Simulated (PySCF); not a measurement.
**What each rung costs, and what it gives**

Saddle point of C$_{3}$H$_{8}$Si, closed shell (CH₆Si ([CH3][SiH3]) + C₂H₂ (C#C) → C₃H₈Si (C=CC[SiH3]); bonds formed: C2–C7, C6–H10; bonds broken: C2–H10), PBE0-D4/def2-TZVP structure:

```xyz
12
angstrom
Si -0.8603 0.4458 0.9019
C -0.0860 -1.0883 0.0113
H -1.9310 1.2240 0.2056
H -1.7563 -0.4433 1.7795
H -0.0818 1.1056 1.9911
C 0.5273 1.1811 -0.5929
C 1.0623 0.0199 -0.9545
H 0.2884 -1.9616 0.5625
H -0.6572 -1.4399 -0.8452
H 1.2022 -0.7083 -0.0359
H 0.6962 2.0576 -1.2198
H 1.5962 -0.3926 -1.8035
```

Barriers are electronic and count from the start structure reached by relaxing down the imaginary mode.

PySCF 2.14 with density fitting (its default auxiliary sets; JK sets also for MP2 and CCSD(T)); basis: as named in each row; cores frozen in the correlated methods. B3LYP uses VWN-RPA correlation. Extrapolation: Hartree–Fock as exp(−7.88 √X), correlation as X^−2.97.

Times are rough, for one single point on 4 threads of a shared host (Arm Neoverse V2).

The estimate by CCSD(T) at an estimated basis limit (MP2 extrapolated from triple and quadruple zeta, plus CCSD(T) − MP2 in triple zeta) is 328.0 kJ/mol.

```json
{"method": "HF", "basis": "STO-3G", "time (s)": "under 1", "barrier (kJ/mol)": "510.9", "method less estimate": "182.8"}
{"method": "B3LYP-D4", "basis": "6-31G", "time (s)": "4", "barrier (kJ/mol)": "358.3", "method less estimate": "30.3"}
{"method": "PBE0-D4", "basis": "def2-SVP", "time (s)": "6", "barrier (kJ/mol)": "283.4", "method less estimate": "-44.6"}
{"method": "PBE-D4", "basis": "def2-SVP", "time (s)": "6", "barrier (kJ/mol)": "268.9", "method less estimate": "-59.2"}
{"method": "MP2", "basis": "def2-QZVPP", "time (s)": "9", "barrier (kJ/mol)": "335.7", "method less estimate": "7.6"}
{"method": "SPW92", "basis": "def2-TZVPP", "time (s)": "14", "barrier (kJ/mol)": "234.2", "method less estimate": "-93.9"}
{"method": "PBE-D4", "basis": "def2-TZVPP", "time (s)": "18", "barrier (kJ/mol)": "272.9", "method less estimate": "-55.1"}
{"method": "PBE0-D4", "basis": "def2-TZVPP", "time (s)": "18", "barrier (kJ/mol)": "285.3", "method less estimate": "-42.8"}
{"method": "B3LYP-D4", "basis": "def2-TZVPP", "time (s)": "18", "barrier (kJ/mol)": "318.9", "method less estimate": "-9.2"}
{"method": "BHLYP-D4", "basis": "def2-TZVPP", "time (s)": "18", "barrier (kJ/mol)": "332.1", "method less estimate": "4.1"}
{"method": "r2SCAN-D4", "basis": "def2-TZVPP", "time (s)": "47", "barrier (kJ/mol)": "290.3", "method less estimate": "-37.7"}
{"method": "CCSD(T)", "basis": "def2-SVP", "time (s)": "70", "barrier (kJ/mol)": "347.4", "method less estimate": "19.4"}
{"method": "wB97M-V", "basis": "def2-TZVPP", "time (s)": "270", "barrier (kJ/mol)": "311.6", "method less estimate": "-16.4"}
{"method": "CCSD(T)", "basis": "def2-TZVPP", "time (s)": "1000", "barrier (kJ/mol)": "328.5", "method less estimate": "0.5"}
```

All methods are single points on the PBE0-D4 structures.

T1 diagnostic: at most 0.017.

Labels in which every atom is bracketed show which atoms are joined, not bond orders.
